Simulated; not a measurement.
A made-up structure of C2H6BO (charge +1), closed shell:

C1  (-1.139, 1.690, 0.377)
O2  (-0.240, 0.882, 0.198)
B3  (0.808, -0.038, -0.006)
C4  (0.464, -1.491, -0.332)
H5  (-1.529, 2.248, -0.477)
H6  (-1.530, 1.835, 1.387)
H7  (1.865, 0.490, 0.113)
H8  (-0.596, -1.737, -0.371)
H9  (0.965, -2.135, 0.402)
H10  (-0.798, 2.623, 0.747)
(Å)

It is relaxed with PBE-D4/def2-SVP and then PBE0-D4/def2-TZVP. Atoms count as bonded within 1.22 times the sum of their covalent radii (H–H: 0.88 Å). The end point is not checked to be a true minimum.

Task: Does its bonding change? (A judgement: the text doesn't fix the answer.)

Result: By the calculation: Yes. Formed: O2–C4; broken: none.

Where it ends: The first stage lowers the energy by 3.53 eV in 20 steps. It ends as C₂H₆BO ([CH3][O]1[BH][CH2]1), total charge +1:
```
10
angstrom
C -1.0343 1.5299 0.4810
O -0.0924 0.5913 -0.1509
B 1.2072 0.1178 -0.0453
C 0.1150 -0.9348 -0.0635
H -1.9495 1.4766 -0.1009
H -1.1808 1.2137 1.5118
H 2.2684 0.6091 0.0760
H -0.2617 -1.4046 -0.9657
H -0.2408 -1.3406 0.8819
H -0.5620 2.5071 0.4138
```

Labels in which every atom is bracketed show which atoms are joined, not bond orders.

For scale, one of the runs: PBE0-D4/def2-TZVP relaxation, 160 basis functions, launched by `dft run in.yaml --threads 2 --pin off --events-out ev --progress --plain --max-ram 4352MiB`. Hardware: 2 CPU threads of an Intel Xeon, shared host. Wall time about 90 s.
